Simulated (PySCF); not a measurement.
Two species compared at the same levels of theory.

First species: C6H8NP.
Bonds: C1–C2, C2–C3 (aromatic), C3–N4 (aromatic), N4–P5 (aromatic), P5–C6 (aromatic), C6–C7, C6–C8 (aromatic), C2–C8 (aromatic). Hydrogens: H9, H10, H11 on C1; H12 on C3; H13, H14, H15 on C7; H16 on C8.

Second species: C6H12Se.
Geometry (PBE0-D3(BJ)/def2-SVP, Å), atoms numbered from 1 in this order:
```xyz
19
C6H12Se angstrom
C     -2.0767    0.6417    0.8286
C     -1.9221   -0.6705    0.0785
C     -0.6919   -0.7202   -0.8360
C      0.6100   -0.5773   -0.0933
Se     1.1576   -1.8219    1.0395
C      1.3650    0.6849   -0.3683
C      2.6453    0.9348    0.3972
H     -1.2236    0.8210    1.5024
H     -2.1469    1.4984    0.1381
H     -2.9863    0.6406    1.4476
H     -2.8151   -0.8605   -0.5393
H     -1.8469   -1.5064    0.7930
H     -0.7696    0.0746   -1.5988
H     -0.6874   -1.6854   -1.3668
H      0.6454    1.5143   -0.2180
H      1.5505    0.7018   -1.4609
H      3.0934    1.8923    0.0924
H      2.4587    0.9643    1.4807
H      3.3761    0.1326    0.2198
```

Levels: PBE0/def2-SVPD for dipole moment, HOMO energy, LUMO energy, HOMO–LUMO gap, static isotropic polarisability and electronic spatial extent ⟨r²⟩ about the centre of nuclear charge; TDDFT PBE0/def2-SVPD for lowest singlet excitation; PBE0-D3(BJ)/def2-SVP for rotational constant A and rotational constant C. Geometries: PBE0-D3(BJ)/def2-SVP. All species are isolated and taken at one optimised geometry, non-relativistic unless stated; the electronic structure was computed with PySCF and density fitting.

The conformers computed, where there is a choice (atom-mapped SMILES and torsion angles):
- `[CH3:1][CH2:2][CH2:3][C:4](=[Se:5])[CH2:6][CH3:7]`: C1–C2–C3–C4 62°, C2–C3–C4–Se5 66°, C3–C4–C6–C7 177°

Values for the first species:

```
Dipole moment                                                     : 3.56 D
HOMO energy                                                       : -6.96 eV
LUMO energy                                                       : -1.67 eV
HOMO–LUMO gap                                                     : 5.29 eV
Lowest singlet excitation                                         : 3.76 eV
Static isotropic polarisability                                   : 103.3 au
Electronic spatial extent ⟨r²⟩ about the centre of nuclear charge : 1160 bohr²
Rotational constant A                                             : 2.775 GHz
Rotational constant C                                             : 1.011 GHz
```

Question: Estimate the same properties for the second species, and the change in each.

Answer: 
```tsv
property	first	second	second less first
dipole moment	3.56 D	2.78 D	-0.78 D
HOMO energy	-6.96 eV	-5.98 eV	+0.98 eV
LUMO energy	-1.67 eV	-2.13 eV	-0.46 eV
HOMO–LUMO gap	5.29 eV	3.85 eV	-1.44 eV
lowest singlet excitation	3.76 eV	2.23 eV	-1.53 eV
static isotropic polarisability	103.3 au	103.4 au	+0.1 au
electronic spatial extent ⟨r²⟩ about the centre of nuclear charge	1160 bohr²	1367 bohr²	+207 bohr²
rotational constant A	2.775 GHz	1.958 GHz	-0.817 GHz
rotational constant C	1.011 GHz	0.906 GHz	-0.105 GHz
```

On the first: The principal polarisabilities are 65.3, 110.6 and 133.9 au; their mean is the isotropic value. No computed singlet falls in the visible range (750 to 380 nm, 1.65 to 3.26 eV); S1 lies 0.50 eV above its blue end.

On the second: S1 lies 1.62 eV below the HOMO–LUMO gap; its leading configuration is HOMO→LUMO, weight 1.00. Relativistic effects, spin–orbit coupling among them, are left out although an element past zinc is present.

Wall times with 16 to 19 atoms in the input: PBE0-D3(BJ)/def2-SVP geometry optimisation (2 runs), 81 to 86 s each; TDDFT PBE0/def2-SVPD (2 runs), 76 s to 4.4 min each. They ran on one thread of Arm Neoverse V2 (where recorded). This isn't a like-for-like benchmark. Some hosts were shared with other jobs.
